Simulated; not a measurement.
CH5FOSSi, closed shell: at the end structure of a reaction step.

The input file, in.yaml:

```yaml
crystal:
  periodic: [false, false, false]
  atoms:
    - {symbol: H, position_ang: [1.399764, 1.625013, -1.620512]}
    - {symbol: S, position_ang: [1.679123, -0.077099, -0.539435]}
    - {symbol: C, position_ang: [0.116825, -0.024915, -0.029535]}
    - {symbol: Si, position_ang: [-0.590196, -1.349364, 1.146664]}
    - {symbol: O, position_ang: [-0.760507, 0.893154, -0.360269]}
    - {symbol: H, position_ang: [-0.361632, 1.564439, -0.965174]}
    - {symbol: F, position_ang: [0.831978, 2.344488, -1.921223]}
    - {symbol: H, position_ang: [-1.010341, -0.663141, 2.393230]}
    - {symbol: H, position_ang: [0.463369, -2.350829, 1.411137]}
    - {symbol: H, position_ang: [-1.768484, -1.961847, 0.485217]}
basis:
  gaussian: {orbitals: def2-SVP}
hamiltonian: {xc: lda}
```

Command:

```bash
dft run in.yaml --threads 4 --pin off --events-out ev --progress --plain --max-ram 9574MiB
```

The run's output:

```
Functional definition: SPW92
  name "SPW92"
  cite "Dirac, Proc. Camb. Phil. Soc. 26, 376 (1930) doi:10.1017/S0305004100016108"
  cite "Slater, Phys. Rev. 81, 385 (1951) doi:10.1103/PhysRev.81.385"
  cite "Perdew & Wang, Phys. Rev. B 45, 13244 (1992) doi:10.1103/PhysRevB.45.13244"
  exchange = slater_x
  correlation = pw_c
1140 factors; their error is unknown
mean field evaluation 1: about -24467.4114 eV, gradient 5.6e1 eV
mean field evaluation 2: about -24439.9285 eV, gradient 1.2e2 eV
mean field evaluation 4: about -24473.5406 eV, gradient 1.2e1 eV
mean field evaluation 8: about -24473.7853 eV, gradient 9.2e-2 eV
mean field evaluation 16: about -24473.7077 eV, gradient 1.2e-5 eV
mean field -24473.70773959 eV, -899.3921705552 hartree, gradient 1.2e-5 eV, S^2 0.000000; 0 other end points of the search recorded, 0 dependent functions left out
reference -24473.70777026 eV, -899.3921716822 hartree; 29, 29 occupied and 74, 74 virtual orbitals, 1140 factors
Total energy: -24473.70777026 eV, -899.3921716822 hartree
```

The lines “mean field evaluation” count trial sets of orbitals through the whole run, from several starts and some on an approximate energy, so they need not fall steadily or lie above the final value.

The run took about 0.5 s on 4 CPU threads of an Arm Neoverse V1 (shared host).
